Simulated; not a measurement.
Values are calculated unless marked as measured or tabulated.
Problem. Level of theory: non-relativistic Kohn-Sham, PBE, spin-polarised, spherical densities, point nucleus; open shells are filled with parallel spins first (spin-orbit coupling, left out, can overturn this in heavy ions) (a radial shooting solver on a logarithmic mesh with Libxc functionals). Response by self-consistent Sternheimer equations with the Hartree and adiabatic LDA kernel. For heavy and open-shell atoms this level of theory can miss by tens of per cent. Estimate the static dipole polarisabilities of No+ ([Rn] 5f14 7s1) and Lu+ ([Xe] 4f14 6s2) and the C6 coefficients of the three pairs.

Solution. alpha = 105.5 and 75.92 bohr^3; C6 = 1005 (No+-No+), 886.4 (No+-Lu+), 808.5 (Lu+-Lu+) hartree bohr^6.

Timing: of two timed runs behind this, the shorter took 1.5 s of wall time and the longer 4.7 s, on one thread (processor not recorded).
